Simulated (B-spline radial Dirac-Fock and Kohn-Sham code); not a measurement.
# Magnetic form factor of the 4d shell of No⁵⁷⁺

System: No⁵⁷⁺, 1s2 2s2 2p6 3s2 3p6 3d10 4s2 4p6 4d9.

Level of theory: Dirac-Fock densities; a radial atomic solver. ⟨j_K⟩ is the integral of the 4d radial density with the spherical Bessel function j_K(4πsr), s = sin θ/λ.

```
s (Å⁻¹)    ⟨j0⟩    ⟨j2⟩    ⟨j4⟩
      0  1.0000  0.0000  0.0000
   0.04  0.9990  0.0004  0.0000
   0.05  0.9984  0.0006  0.0000
   0.06  0.9977  0.0009  0.0000
   0.07  0.9969  0.0012  0.0000
   0.09  0.9949  0.0020  0.0000
   0.12  0.9910  0.0036  0.0000
   0.15  0.9859  0.0056  0.0000
   0.19  0.9775  0.0089  0.0000
   0.24  0.9644  0.0142  0.0001
    0.3  0.9448  0.0218  0.0002
   0.38  0.9128  0.0343  0.0004
   0.48  0.8640  0.0529  0.0011
   0.61  0.7887  0.0808  0.0027
   0.77  0.6825  0.1181  0.0064
   0.98  0.5328  0.1656  0.0149
   1.24  0.3534  0.2114  0.0317
   1.57  0.1689  0.2356  0.0610
```

Radial moments of the shell: ⟨r²⟩ = 0.08529, ⟨r⁴⟩ = 0.01065, ⟨r⁶⟩ = 0.001743 in powers of bohr.

Values without a named source are computed, but for edge energies of neutral atoms, which are taken from tables.
